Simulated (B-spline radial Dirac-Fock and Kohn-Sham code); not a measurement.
## Electron momentum distribution of Ac³²⁺: Compton profiles

System: actinium as Ac³²⁺, [Kr] 4d10 4f11.

Method: the impulse approximation on Dirac-Fock densities. Computed with a B-spline atomic structure program. pz is in atomic units of momentum; subshell profiles are per electron, for a selection of subshells; open shells are spread over both j values by their weights.

| pz | J total | J 1s1/2 | J 3d3/2 | J 4p3/2 | J 4f7/2 |
| --- | --- | --- | --- | --- | --- |
| 0 | 2.589 | 0.00782 | 0.0253 | 0.0804 | 0.0467 |
| 0.6 | 2.582 | 0.00782 | 0.0253 | 0.0804 | 0.0467 |
| 0.8 | 2.576 | 0.00782 | 0.0253 | 0.0804 | 0.0467 |
| 1 | 2.569 | 0.00782 | 0.0253 | 0.0803 | 0.0467 |
| 1.2 | 2.559 | 0.00782 | 0.0253 | 0.0801 | 0.0467 |
| 1.4 | 2.548 | 0.00782 | 0.0253 | 0.0798 | 0.0467 |
| 1.6 | 2.536 | 0.00782 | 0.0253 | 0.0794 | 0.0467 |
| 1.8 | 2.521 | 0.00781 | 0.0253 | 0.0789 | 0.0467 |
| 2 | 2.505 | 0.00781 | 0.0253 | 0.0781 | 0.0467 |
| 2.5 | 2.455 | 0.00781 | 0.0253 | 0.0754 | 0.0467 |
| 3 | 2.392 | 0.00780 | 0.0253 | 0.0712 | 0.0466 |
| 4 | 2.229 | 0.00778 | 0.0253 | 0.0586 | 0.0462 |
| 5 | 2.021 | 0.00776 | 0.0252 | 0.0431 | 0.0449 |
| 7 | 1.547 | 0.00771 | 0.0249 | 0.0175 | 0.0384 |
| 10 | 0.9684 | 0.00759 | 0.0233 | 0.00644 | 0.0230 |
| 15 | 0.4962 | 0.00732 | 0.0173 | 0.00487 | 0.00657 |
| 20 | 0.2862 | 0.00696 | 0.0104 | 0.00157 | 0.00166 |
| 30 | 0.1150 | 0.00607 | 0.00278 | 0.000418 | 0.000121 |
| 40 | 0.05497 | 0.00509 | 0.000688 | 0.000340 | 1.23e-05 |
| 60 | 0.01799 | 0.00329 | 5.62e-05 | 9.11e-05 | < 1e-6 |
| 100 | 0.004161 | 0.00123 | 1.38e-06 | 6.15e-06 | < 1e-6 |

J(0) = 2.589. The 4d5/2 subshell gives the largest part, 14 %.

Mean momentum ⟨p⟩ by subshell (a.u.): 1s1/2 105, 2s1/2 37.2, 2p1/2 48.4, 2p3/2 39.8, 3s1/2 18.6, 3p1/2 22.1, 3p3/2 19.5, 3d3/2 23.5, 3d5/2 22.7, 4s1/2 10.1, 4p1/2 11.4, 4p3/2 10.4, 4d3/2 11.7, 4d5/2 11.4, 4f5/2 12.6, 4f7/2 12.4.
